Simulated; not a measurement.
Isomers of Si4C4⁻ (doublet), relaxed with r2SCAN-D4/def2-SVPD; total energies from the program at PBE0-D4/def2-TZVPD.

```
isomer                                                                                          description  energy (Eh)
     A  point group not assigned; 5 × C–Si 1.74 to 1.92 Å; 2 × Si–Si 2.35 to 2.55 Å; 2 × C–C 1.28 to 1.35 Å  -1309.64192
     B                    point group Cs; 4 × C–Si 1.69 to 1.74 Å; 2 × C–C 1.28 to 1.32 Å; 1 × Si–Si 2.30 Å  -1309.62919
```

The isomers come from a short search, and lower ones may exist.

Q: Work out the relative energies (1 Eh = 2625.5 kJ/mol) and the Boltzmann populations at 500 K from electronic energies alone (R = 8.314 J/mol/K).

A: ΔE: A 0.0, B 33.4 kJ/mol. RT = 4.16 kJ/mol. Factors exp(−ΔE/RT): A 1, B 0.000326; sum 1.000. Populations: A 100.0 %, B 0.0 %. Zero-point energy, vibrational entropy and symmetry numbers are left out and can shift these; an error of 4 kJ/mol changes a ratio by a factor of 2.6. Over the other density-functional and correlated levels in def2 sets, the gap between A and B ranges from 8 to 29 kJ/mol.

Of two timed runs behind this (PBE0-D4/def2-TZVPD single point; inputs of 8 atoms), the shorter took 93 s of wall time and the longer 98 s, on 4 threads of Arm Neoverse V2. Launch command: `dft run in.yaml --threads 4 --pin off --events-out ev --progress --plain --max-ram 4787MiB`. The hosts were shared, so the times are rough. The program was a development build.
